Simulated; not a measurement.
Reactions of `F[CH]([SiH3])[Al]([F])[Cl]`.

Calculated with an electronic-structure code (gas phase, PBE0-D4/def2-TZVP geometries, no zero-point term in ΔE). CBS: MP2 limit from def2 TZ/QZ plus the TZ coupled-cluster correction, frozen cores. This one scheme is used for every species. DFT in def2-TZVPP. For Br, Se outer-core shells are correlated without core-valence functions, which leaves a few kJ/mol of doubt a bond. Scalar relativity is left out up to krypton. Each species was taken in one conformer, which may not be the lowest.

| reaction | CCSD(T)/CBS(def2) (kJ/mol) |
| --- | --- |
| `F[CH]([SiH3])[Al]([F])[Cl]` + CH₃NH₂ → `C[NH][Al]([F])[Cl]` + `FC[SiH3]` | ? |
| `F[CH]([SiH3])[Al]([F])[Cl]` + `BOC(C)C` → `CC(C)[O][Al]([F])[Cl]` + `BC(F)[SiH3]` | -7 |
| `F[CH]([SiH3])[Al]([F])[Cl]` + `BO[Si](O)(O)O` → `O[Si](O)(O)[O][Al]([F])[Cl]` + `BC(F)[SiH3]` | -53 |
| `F[CH]([SiH3])[Al]([F])[Cl]` + `BSC=C` → `[F][AlH][CH](F)[SiH3]` + `BSC(=C)Cl` | ? |
| `F[CH]([SiH3])[Al]([F])[Cl]` + H₂Se → `[F][Al]([Cl])[SeH]` + `FC[SiH3]` | -129 |
| `F[CH]([SiH3])[Al]([F])[Cl]` + CH₃OH → `O[CH2][Al]([F])[Cl]` + `FC[SiH3]` | 10 |
| `F[CH]([SiH3])[Al]([F])[Cl]` + HBr → `[F][Al]([Cl])[Br]` + `FC[SiH3]` | -164 |
| `F[CH]([SiH3])[Al]([F])[Cl]` + `C[SiH](S)Cl` → `C[SiH](Cl)[Al]([F])[Cl]` + `FC([SiH3])S` | ? |
| `F[CH]([SiH3])[Al]([F])[Cl]` + `[SiH3]O[SiH3]` → `[F][Al]([SiH3])[Cl]` + `FC([SiH3])O[SiH3]` | 140 |

Question: Fill in the missing values. (An estimate is asked.)

Answer: the program gave: `F[CH]([SiH3])[Al]([F])[Cl]` + CH₃NH₂ → `C[NH][Al]([F])[Cl]` + `FC[SiH3]`: -102.7 kJ/mol; `F[CH]([SiH3])[Al]([F])[Cl]` + `BSC=C` → `[F][AlH][CH](F)[SiH3]` + `BSC(=C)Cl`: +233.4 kJ/mol; `F[CH]([SiH3])[Al]([F])[Cl]` + `C[SiH](S)Cl` → `C[SiH](Cl)[Al]([F])[Cl]` + `FC([SiH3])S`: +89.4 kJ/mol.

Largest T1 diagnostic: 0.014, for `BSC=C`.

Wall times of runs on species here (2 to 14 atoms): PBE0-D4/def2-TZVPP single point (24 runs), 0.5 to 15 s each on 2 to 4 threads, plus one NVIDIA H100 GPU for one of the runs; PBE0-D4/def2-TZVP vibrational analysis (21 runs), 3.5 s to 3.6 min each on 2 to 4 threads, plus one NVIDIA H100 GPU for one of the runs. They ran on various AMD EPYC, Arm Neoverse and Intel Xeon processors (where recorded). Some hosts and some GPUs were shared, so the times are rough. The program was a development build.
